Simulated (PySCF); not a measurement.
## A survey of ¹⁹F NMR shifts

Method: GFN2-xTB geometry, σ from GIAO-PBE0/pcSseg-1, in PySCF (no solvent model, single conformer, one averaged value for each set of equivalent atoms, non-relativistic Hamiltonian).

Shieldings were converted by a linear fit to measured shifts: ¹⁹F: δ = 146.13 − 0.903σ +14.6 on sp3 carbon (rms 6.0 ppm, 223 shifts, 7.0 ppm with the 5 outliers that the fit left out vs CFCl3, solution or neat liquid). A few per cent of atoms miss by over 2 rms, more outside the fitted compound classes.

Problem. Give the ¹⁹F shifts of `N#CCC(F)(F)[Si@@H]1C[SiH2][SiH2]1`.

Solution. 
```
                                                                compound                  environment  δ (ppm)
[N:1]#[C:2][CH2:3][C:4]([F:5])([F:6])[Si@@H:7]1[CH2:8][SiH2:9][SiH2:10]1  F5: fluorine of a CF2 group    -96.5
[N:1]#[C:2][CH2:3][C:4]([F:5])([F:6])[Si@@H:7]1[CH2:8][SiH2:9][SiH2:10]1  F6: fluorine of a CF2 group    -98.9
```

Problem. Order these by ¹⁹F shift, lowest first.
A. FC1CC1
B. CC(=O)/N=C/C=C\F
C. Fc1cnnn1C1CCCC1
D. CC(=O)[P@@](C)(=N)C(F)(F)F
E. Cc1cc(CF)no1

Solution. E (-235.2 ppm, fluorine on an sp3 carbon), A (-208.0 ppm, fluorine on an sp3 carbon), C (-157.4 ppm, aryl fluorine), B (-107.5 ppm, vinylic fluorine), D (-76.2 ppm, fluorine of a CF3 group).

Time and hardware: 6 timed runs behind this (PBE0/pcSseg-1 NMR shielding; inputs of 9 to 21 atoms) took 6.7 s to 1.8 min of wall time each (median 55 s), on one thread of various Arm Neoverse and Intel Xeon processors (where recorded). Some hosts were shared, so the times are rough.
